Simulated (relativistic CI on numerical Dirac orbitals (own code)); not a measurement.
Electric-dipole lines of Rn10+

Calculated at this level of theory: Dirac-Coulomb-Breit CI, separate exchange-only KLI orbitals for each configuration, a model potential for QED, unscaled Slater integrals (own radial code, finite nucleus).

CI space (outside the closed core [Kr] 4d10 4f14): 5s²5p⁶5d⁸, 5s²5p⁶5d⁷6s, 5s²5p⁶5d⁷5f, 5s²5p⁵5d⁹, 5s²5p⁶5d⁷6p, 5s²5p⁶5d⁷5g, 5s²5p⁶5d⁶6s6p, 5s²5p⁶5d⁶5f6s, 5s5p⁶5d⁹, 5s²5p⁶5d⁷6d, 5s²5p⁵5d⁸5f, 5s²5p⁶5d⁷7s, 5s²5p⁶5d⁷7p, 5s²5p⁶5d⁷6f, 5s²5p⁵5d⁸5g, 5s²5p⁵5d⁸6s, 5s²5p⁶5d⁷7d, 5s²5p⁶5d⁷8s, 5s5p⁶5d⁸5f, 5p⁶5d¹⁰, 5s²5p⁶5d⁷8p, 5s²5p⁶5d⁶5g6p, 5s²5p⁶5d⁷6g, 5s²5p⁵5d⁸6p, 5p⁶5d⁹5f, 5s²5p⁶5d⁶6s², 5s²5p⁶5d⁵5f6s², 5s²5p⁶5d⁵6s²6p, 5s²5p⁶5d⁵5g6s². Double excitations out of closed p, d and f shells are left out; levels of such configurations are missing from the list, as are those of other unlisted configurations, and high levels can miss mixing partners. These lack a partner that the ground configuration has and come out too high: 5s²5p⁵5d⁸5f, 5s²5p⁵5d⁸5g, 5s²5p⁵5d⁸6s, 5s²5p⁵5d⁸6p.

```tsv
λ vac (nm)	Lower	Upper	A (s⁻¹)	E lower (eV)	E upper (eV)
12.376	5s²5p⁶5d⁸ ³F4 [1]	5s²5p⁶5d⁷5f ³D°3 [387]	3.40e+11	0.000	100.183
12.403	5s²5p⁶5d⁸ ³F4 [1]	5s²5p⁶5d⁷5f ³F°4 [384]	1.61e+12	0.000	99.967
12.454	5s²5p⁶5d⁸ ¹D2 [2]	5s²5p⁶5d⁷5f ³S°1 [396]	1.04e+12	1.653	101.205
12.496	5s²5p⁶5d⁸ ³F4 [1]	5s²5p⁶5d⁷5f ³G°5 [377]	1.61e+12	0.000	99.221
12.583	5s²5p⁶5d⁸ ¹D2 [2]	5s²5p⁶5d⁷5f ³D°3 [387]	1.21e+12	1.653	100.183
12.871	5s²5p⁶5d⁸ ³P0 [4]	5s²5p⁶5d⁷5f ³S°1 [396]	3.39e+11	4.880	101.205
13.667	5s²5p⁶5d⁸ ³F3 [3]	5s²5p⁶5d⁷5f ³F°3 [340]	3.16e+11	4.518	95.233
13.705	5s²5p⁶5d⁸ ³F3 [3]	5s²5p⁶5d⁷5f ³P°2 [337]	1.16e+11	4.518	94.987
13.946	5s²5p⁶5d⁸ ³P2 [5]	5s²5p⁶5d⁷5f ³P°2 [337]	2.10e+11	6.087	94.987
13.969	5s²5p⁶5d⁸ ³F2 [8]	5s²5p⁶5d⁷5f ¹P°1 [376]	4.40e+11	10.421	99.179
14.106	5s²5p⁶5d⁸ ¹G4 [7]	5s²5p⁶5d⁷5f ³F°3 [340]	1.77e+11	7.340	95.233
17.067	5s²5p⁶5d⁸ ³F4 [1]	5s²5p⁶5d⁷6p ³D°3 [79]	5.75e+10	0.000	72.645
17.449	5s²5p⁶5d⁸ ³F4 [1]	5s²5p⁶5d⁷6p ³F°4 [72]	6.02e+10	0.000	71.054
17.941	5s²5p⁶5d⁸ ³F4 [1]	5s²5p⁶5d⁷6p ³G°5 [65]	2.37e+10	0.000	69.106
36.037	5s²5p⁶5d⁷6p ³G°5 [46]	5s²5p⁶5d⁷6d ³H6 [347]	3.46e+10	61.682	96.087
45.383	5s²5p⁶5d⁷6p ⁵G°6 [68]	5s²5p⁶5d⁷6d ⁵H7 [360]	2.65e+10	70.077	97.397
47.438	5s²5p⁶5d⁷6s ⁵F5 [10]	5s²5p⁶5d⁷6p ⁵G°6 [68]	1.06e+10	43.942	70.077
48.116	5s²5p⁶5d⁷6s ⁵F4 [16]	5s²5p⁶5d⁷6p ⁵G°5 [92]	9.53e+09	48.709	74.477
48.517	5s²5p⁶5d⁷6s ³G5 [19]	5s²5p⁶5d⁷6p ³H°6 [98]	8.99e+09	50.385	75.940
49.185	5s²5p⁶5d⁷6s ³H6 [25]	5s²5p⁶5d⁷6p ³I°7 [112]	9.26e+09	51.878	77.086
```

Terms are leading LS components. Brackets give the number of a level in order of energy, since labels repeat. The list gives strong lines, with weight on those to low levels, without lines whose two gauges differ by over a factor of 2.5, among the lowest 400 of 7664 levels, so that lines to higher ones, which can be the strongest, are missing. Levels whose partners in the same complex of configurations lie outside the list can be far off, and so can their lines. Rates are taken at the computed energies, electric ones in the length gauge.

At this charge energies of transitions that change n are usually good to better than 1 %, and those within a shell (Δn = 0) to a few per cent. Terms inside the open d or f shell come out 10 to 20 % too wide with unscaled integrals. Levels and lines within the n = 5 or 6 shells can be off by up to 10 % or somewhat more, and those that change n by about 2 %, since core polarisation is missing.

LS names give the leading component of a level, which can be under half, so a name can repeat, a term be missing and a line seem to break the LS rules.

The calculation behind this took 16 s (wall time) on one thread of Intel Xeon Platinum 8259CL (Skylake/Cascade Lake). The host was shared with other jobs.
